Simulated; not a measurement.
CH4AlNO can be A, `[NH2][AlH][CH]=O`, or B, `N=C[O][AlH2]`.

Gas-phase electronic energies from the program, PBE0-D4/def2-TZVP geometries. CCSD(T)/CBS is the MP2 limit (def2-TZVPP, def2-QZVPP) plus CCSD(T) − MP2 in def2-TZVPP, frozen cores. Functionals use def2-TZVPP. One conformer a species, not always the lowest.

Problem. Which isomer does CCSD(T)/CBS put lower? Give the gap. (Best estimate.)

Solution. Computed: B, by 32.6 kJ/mol.

Problem. Give E(B) − E(A) in kJ/mol with BLYP-D4, PBE-D4, ωB97M-V, r2SCAN-D4, MP2/def2-TZVPP, LDA (SPW92), B2PLYP. (Estimate.)

Solution. The calculation gave: BLYP-D4 -32.6, PBE-D4 -32.7, ωB97M-V -34.1, r2SCAN-D4 -39.1, MP2/def2-TZVPP -35.9, LDA (SPW92) -46.2, B2PLYP -35.8. None reverses the order clearly.

Problem. Does the order hold for the free energy at 298.15 K (harmonic terms from PBE0-D4)? (An estimate is asked.)

Solution. The calculation gave: Yes: G(B) − G(A) = -35.8 kJ/mol, for one conformer each. Modes under 60 cm⁻¹, often nearly free rotors, make the harmonic entropy too high.

Largest T1 diagnostic: 0.015.

At CCSD(T), def2-SVP lies −10.3 kJ/mol from the extrapolated value and def2-TZVPP −3.1 kJ/mol. From PBE to PBE0 (25 % exact exchange), in def2-TZVPP and without D4, E(B) − E(A) moves by −4.2 kJ/mol.

Wall-clock times of runs on species here (8 atoms): BLYP-D4/def2-TZVPP single point (2 runs), 1.9 to 2.2 s each; PBE0-D4/def2-TZVPP single point (2 runs), 2.7 to 2.8 s each; MP2/def2-QZVPP single point (2 runs), 16 s each; PBE0-D4/def2-TZVP vibrational analysis (2 runs), 96 to 99 s each. They ran on 2 threads of Arm Neoverse V1. The hosts were shared, and the program was a development build.
